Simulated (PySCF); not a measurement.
# Predicted spectroscopic data

- shieldings: GIAO PBE0/pcSseg-1
- geometry: GFN2-xTB
- run in PySCF 2.14.0 with density-fitted response routines
- a single conformation, rapidly exchanging positions averaged, no solvent model, non-relativistic Hamiltonian

Referencing at the same level of theory: TMS for ¹H (σref 31.72), ¹³C (σref 186.93). Splittings of carbon signals by F and P are missing where no couplings were computed. Where no couplings were computed, multiplicities follow the n + 1 count of equivalent neighbours, and m marks all less simple cases (inequivalent or close neighbours, rings, F or P nearby). Shifts are as computed. Against solution values, carbons near 30 ppm lie about +3 ppm off and those near 130 ppm about +5 ppm. Of 1211 compounds with measured shifts, 218 miss one by over three times the rms of a fit or turn the order of signals round; such compounds aren't used in these exercises. OH and NH positions are gas-phase values without hydrogen bonding to other molecules.

Compound 1 (C$_{3}$H$_{10}$FNSi$_{2}$). ¹H NMR (600 MHz, computed): δ 5.98 (m, 1H), 5.24 (m, 2H), 5.04 (m, 1H), 4.68 (s, 3H), 1.89 (d, 3H). ¹³C{¹H} NMR (computed): δ 133.4, 110.3, 19.4. Structure: SMILES C/C=C/N([SiH3])[SiH2]F.

Compound 2 (C$_{10}$H$_{14}$). ¹H NMR (600 MHz, computed): δ 7.66 (m, 2H), 7.63 (m, 2H), 7.50 (m, 1H), 1.34 (s, 9H). ¹³C{¹H} NMR (computed): δ 156.4, 133.7, 131.1, 130.7, 36.5, 33.3. Structure: SMILES CC(C)(C)c1ccccc1.

Compound 3 (C$_{6}$H$_{5}$NO$_{3}$). ¹H NMR (600 MHz, computed): δ 8.59 (d, 1H), 8.43 (s, 1H), 7.78 (s, 1H), 6.90 (d, 1H), 4.96 (br s, 1H). ¹³C{¹H} NMR (computed): δ 171.7 (C), 165.5 (C), 164.0 (CH), 155.2 (CH), 114.0 (CH), 106.2 (CH). Structure: `O=COc1cc(O)ccn1`.

Timing: 3 timed runs behind this (PBE0/pcSseg-1 NMR shielding; inputs of 15 to 24 atoms) took 40 to 52 s of wall time each, on one thread of Arm Neoverse V1 or Intel Xeon Platinum 8375C (where recorded). Some hosts were shared, so the times are rough.
